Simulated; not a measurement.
Reaction (redistribution): `[OH][AlH][CH2]S` + `BCN[SiH3]` → `[OH][AlH][CH2]N[SiH3]` + `BCS`

Gas-phase electronic energies from the program, PBE0-D4/def2-TZVP geometries. CCSD(T)/CBS adds triple-zeta CCSD(T) − MP2 to the extrapolated MP2 energy (def2 sets, frozen cores). Functionals use def2-TZVPP. Each species was taken in one conformer, which may not be the lowest.

Problem. Is it downhill or uphill in electronic energy at CCSD(T)/CBS, and by how much? (Best estimate.)

Solution. Computed: Uphill: ΔE = +0.14 eV.

Problem. What do these levels give: r2SCAN-D4, PBE, PBE0, CCSD(T)/def2-TZVPP, SCS-MP2/def2-QZVPP, HF/CBS(def2)? (Best estimate.)

Solution. Computed: r2SCAN-D4 0.14, PBE 0.14, PBE0 0.15, CCSD(T)/def2-TZVPP 0.14, SCS-MP2/def2-QZVPP 0.17, HF/CBS(def2) 0.29 eV.

Largest T1 diagnostic among the species: 0.012.

The D4 term adds −0.04 eV with B3LYP and −0.02 eV with PBE0; it sums over pairs of atoms, weighted by their polarisabilities, and B3LYP, whose exchange is more repulsive, gets the larger term. In def2-TZVPP, CCSD(T) changes the Hartree–Fock value by −0.15 eV (the triples alone add −0.02 eV) and MP2 changes it by −0.13 eV.

B3LYP here is the variant with VWN-RPA as its local correlation; programs differ in this.

Wall times of runs on species here (8 to 13 atoms): PBE0-D4/def2-TZVPP single point (4 runs), 2.2 to 4.6 s each; CCSD(T)/def2-TZVPP single point (4 runs), 23 s to 4.9 min each. They ran on 2 to 4 threads of Arm Neoverse V1 or Intel Xeon 6975P-C. The hosts were shared, and the program was a development build.
